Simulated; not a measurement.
Born–Oppenheimer molecular dynamics of CH4OS2Si (9 atoms, charge 0, multiplicity 1). It goes on from the last frame of an earlier run, with new velocities.

All numbers below come from UKS B3LYP-D4/STO-3G.

* ensemble: NVT, Nosé–Hoover chain
* time step: 0.5 fs
* steps asked: 150
* set temperature: 1500 K
* thermostat: time constant 100 fs, chain length 3 (defaults)
* seed: 839672

Frames 1 fs apart, positions in Å, forces in eV/Å.

Velocities at 40.0 fs (Å/ps):

```
S -0.07 1.00 -2.41
S -0.35 -2.73 0.10
Si -8.93 -0.61 2.23
C 11.61 -3.77 0.76
O 6.29 11.84 -5.61
H -21.81 0.10 26.02
H -16.45 -56.02 -4.56
H 34.11 0.82 30.04
H 28.38 -16.08 39.84
```

```xyz
9
Properties=species:S:1:pos:R:3:forces:R:3 time_fs=40.0 energy_less_start_eV=0.501 T=997
S -0.479 2.615 0.546 0.50 -0.80 -0.19
S 1.436 1.480 0.255 -1.32 1.06 0.16
Si 0.951 -0.494 -0.258 -0.57 -0.98 0.46
C -0.516 -1.445 0.277 0.09 0.43 -0.57
O -0.482 -0.907 -1.149 0.13 0.25 -0.05
H -1.526 1.782 0.129 1.18 -0.02 0.05
H 2.135 -1.325 -0.345 0.13 0.27 -0.36
H -0.535 -2.544 0.254 0.04 -0.18 0.44
H -1.318 -1.015 0.896 -0.16 -0.02 0.07
9
Properties=species:S:1:pos:R:3:forces:R:3 time_fs=41.0 energy_less_start_eV=0.542 T=956
S -0.479 2.616 0.543 0.41 -0.81 -0.20
S 1.436 1.478 0.256 -1.29 1.05 0.17
Si 0.942 -0.495 -0.255 0.47 -1.20 0.43
C -0.504 -1.448 0.278 -0.28 0.63 -0.29
O -0.476 -0.895 -1.155 -0.29 -0.08 0.22
H -1.542 1.783 0.155 1.27 0.01 0.06
H 2.119 -1.379 -0.351 -0.24 0.73 -0.32
H -0.500 -2.544 0.285 0.02 -0.29 0.20
H -1.290 -1.031 0.935 -0.06 -0.04 -0.26
9
Properties=species:S:1:pos:R:3:forces:R:3 time_fs=42.0 energy_less_start_eV=0.613 T=881
S -0.479 2.616 0.541 0.48 -0.72 -0.16
S 1.435 1.476 0.256 -1.26 1.02 0.18
Si 0.933 -0.496 -0.253 1.40 -1.28 0.39
C -0.493 -1.451 0.278 -0.68 0.62 0.05
O -0.470 -0.883 -1.160 -0.69 -0.40 0.43
H -1.546 1.783 0.182 1.20 -0.08 0.01
H 2.100 -1.426 -0.360 -0.47 1.11 -0.28
H -0.466 -2.547 0.319 0.01 -0.23 -0.04
H -1.263 -1.048 0.973 0.02 -0.04 -0.57
9
Properties=species:S:1:pos:R:3:forces:R:3 time_fs=43.0 energy_less_start_eV=0.700 T=789
S -0.479 2.617 0.538 0.71 -0.51 -0.08
S 1.433 1.474 0.256 -1.21 1.00 0.19
Si 0.924 -0.498 -0.250 2.17 -1.21 0.35
C -0.482 -1.454 0.278 -1.02 0.37 0.36
O -0.464 -0.872 -1.165 -1.07 -0.70 0.60
H -1.539 1.782 0.209 0.96 -0.28 -0.07
H 2.077 -1.463 -0.372 -0.54 1.35 -0.25
H -0.431 -2.552 0.353 -0.02 -0.03 -0.28
H -1.235 -1.065 1.005 0.01 0.01 -0.81
9
Properties=species:S:1:pos:R:3:forces:R:3 time_fs=44.0 energy_less_start_eV=0.788 T=694
S -0.478 2.617 0.536 1.05 -0.23 0.01
S 1.432 1.472 0.256 -1.16 0.97 0.20
Si 0.917 -0.500 -0.248 2.75 -0.96 0.31
C -0.472 -1.456 0.279 -1.23 -0.01 0.58
O -0.459 -0.861 -1.170 -1.40 -0.97 0.73
H -1.522 1.779 0.235 0.59 -0.56 -0.18
H 2.049 -1.487 -0.387 -0.43 1.43 -0.22
H -0.397 -2.557 0.384 -0.07 0.21 -0.51
H -1.208 -1.082 1.029 -0.10 0.11 -0.91
9
Properties=species:S:1:pos:R:3:forces:R:3 time_fs=45.0 energy_less_start_eV=0.870 T=606
S -0.477 2.617 0.533 1.41 0.05 0.08
S 1.430 1.471 0.257 -1.10 0.95 0.21
Si 0.910 -0.502 -0.245 3.11 -0.54 0.27
C -0.463 -1.459 0.280 -1.32 -0.39 0.65
O -0.454 -0.850 -1.175 -1.69 -1.20 0.84
H -1.500 1.770 0.260 0.20 -0.85 -0.26
H 2.017 -1.498 -0.403 -0.16 1.35 -0.22
H -0.363 -2.561 0.410 -0.13 0.40 -0.71
H -1.181 -1.097 1.045 -0.32 0.24 -0.86
9
Properties=species:S:1:pos:R:3:forces:R:3 time_fs=46.0 energy_less_start_eV=0.939 T=532
S -0.476 2.617 0.530 1.65 0.22 0.11
S 1.427 1.470 0.257 -1.03 0.93 0.22
Si 0.904 -0.505 -0.242 3.24 0.02 0.24
C -0.455 -1.461 0.282 -1.31 -0.65 0.56
O -0.451 -0.840 -1.179 -1.91 -1.40 0.93
H -1.476 1.753 0.282 -0.09 -1.05 -0.30
H 1.983 -1.496 -0.422 0.24 1.11 -0.23
H -0.330 -2.560 0.430 -0.20 0.44 -0.84
H -1.158 -1.111 1.053 -0.60 0.38 -0.69
9
Properties=species:S:1:pos:R:3:forces:R:3 time_fs=47.0 energy_less_start_eV=0.989 T=479
S -0.474 2.618 0.528 1.66 0.19 0.07
S 1.425 1.469 0.257 -0.94 0.92 0.24
Si 0.900 -0.507 -0.239 3.15 0.69 0.22
C -0.448 -1.464 0.284 -1.26 -0.72 0.34
O -0.449 -0.831 -1.182 -2.05 -1.55 1.03
H -1.452 1.726 0.301 -0.18 -1.04 -0.28
H 1.952 -1.483 -0.443 0.75 0.74 -0.28
H -0.299 -2.556 0.441 -0.27 0.30 -0.90
H -1.140 -1.121 1.054 -0.86 0.48 -0.45
9
Properties=species:S:1:pos:R:3:forces:R:3 time_fs=48.0 energy_less_start_eV=1.019 T=448
S -0.472 2.618 0.525 1.43 -0.10 -0.03
S 1.422 1.468 0.258 -0.82 0.92 0.26
Si 0.896 -0.510 -0.236 2.91 1.37 0.21
C -0.441 -1.468 0.286 -1.26 -0.57 0.08
O -0.448 -0.823 -1.185 -2.12 -1.68 1.14
H -1.430 1.690 0.318 -0.03 -0.79 -0.20
H 1.927 -1.463 -0.467 1.26 0.32 -0.34
H -0.271 -2.549 0.444 -0.34 0.02 -0.88
H -1.130 -1.127 1.051 -1.03 0.50 -0.25
9
Properties=species:S:1:pos:R:3:forces:R:3 time_fs=49.0 energy_less_start_eV=1.026 T=443
S -0.469 2.618 0.523 1.04 -0.57 -0.14
S 1.419 1.468 0.259 -0.69 0.93 0.28
Si 0.894 -0.511 -0.232 2.67 1.94 0.18
C -0.436 -1.472 0.288 -1.37 -0.24 -0.12
O -0.449 -0.815 -1.187 -2.11 -1.76 1.25
H -1.409 1.646 0.333 0.24 -0.35 -0.09
H 1.915 -1.440 -0.494 1.64 -0.02 -0.39
H -0.246 -2.541 0.439 -0.40 -0.33 -0.78
H -1.131 -1.127 1.045 -1.01 0.41 -0.18
9
Properties=species:S:1:pos:R:3:forces:R:3 time_fs=50.0 energy_less_start_eV=1.005 T=468
S -0.467 2.619 0.520 0.63 -1.10 -0.24
S 1.415 1.468 0.259 -0.54 0.95 0.30
Si 0.892 -0.513 -0.229 2.59 2.23 0.08
C -0.432 -1.477 0.291 -1.59 0.14 -0.22
O -0.450 -0.809 -1.188 -2.03 -1.82 1.38
H -1.384 1.598 0.347 0.51 0.15 0.00
H 1.918 -1.417 -0.525 1.72 -0.15 -0.39
H -0.224 -2.537 0.426 -0.47 -0.62 -0.65
H -1.140 -1.124 1.038 -0.82 0.21 -0.25
9
Properties=species:S:1:pos:R:3:forces:R:3 time_fs=51.0 energy_less_start_eV=0.954 T=526
S -0.463 2.618 0.517 0.31 -1.56 -0.31
S 1.411 1.468 0.260 -0.38 0.98 0.31
Si 0.891 -0.513 -0.226 2.72 2.20 -0.13
C -0.430 -1.481 0.293 -1.82 0.40 -0.28
O -0.453 -0.804 -1.189 -1.87 -1.84 1.51
H -1.355 1.552 0.361 0.67 0.60 0.06
H 1.937 -1.395 -0.559 1.46 -0.02 -0.28
H -0.207 -2.538 0.407 -0.57 -0.72 -0.52
H -1.158 -1.119 1.028 -0.50 -0.05 -0.38
```

Of the whole run (75 fs, mean temperature of the second half 750 K): The conserved energy stayed within 0.18 meV per atom of its start (net change 0.18 meV per atom), so the integration is sound. The mean temperature of the second half is 50 % below the set value. A run of 0.075 ps of so small a system gives no equilibrium averages. Limits of this set-up: minimal basis.

Time of the run: 8 min on 1 CPU thread of a shared host.
